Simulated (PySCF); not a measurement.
B(Cl)(H)(NCO) (CHBClNO), SMILES O=C=NBCl. Heavy atoms are numbered as in [BH:1]([Cl:2])[N:4]=[C:5]=[O:6]. Hydrogens are named by the atom that carries them.

The structure is a stationary point at ωB97X-D3(BJ)/def2-SVP. One conformer was computed; it need not be the lowest.

Level of theory: HF/def2-TZVP (PySCF).

Atomic charges (e), one atom of each kind:

```csv
atom,Mulliken,IAO,meta-Löwdin
B1 (BH),0.23,?,0.26
Cl2,-0.17,?,-0.12
H on B1,0.03,0.00,0.00
N4,-0.35,-0.47,-0.40
C5,0.62,?,0.67
O6,-0.35,-0.44,-0.42
```

Task: Some entries are withheld; supply them. (An estimate is asked for; the answer gives what the named calculation found.)

Result: 
- B1 (BH), IAO: 0.31
- Cl2, IAO: -0.12
- C5, IAO: 0.73

Task: Give the Mayer and Wiberg (Löwdin basis) orders of the bonds. (The exact figures need the calculation; the answer reports its results.)

Result: 
| bond | Mayer | Wiberg |
|---|---|---|
| B1–Cl2 | 1.24 | 2.14 |
| B1–N4 | 1.19 | 1.57 |
| N4–C5 | 2.09 | 2.32 |
| C5–O6 | 2.07 | 2.84 |
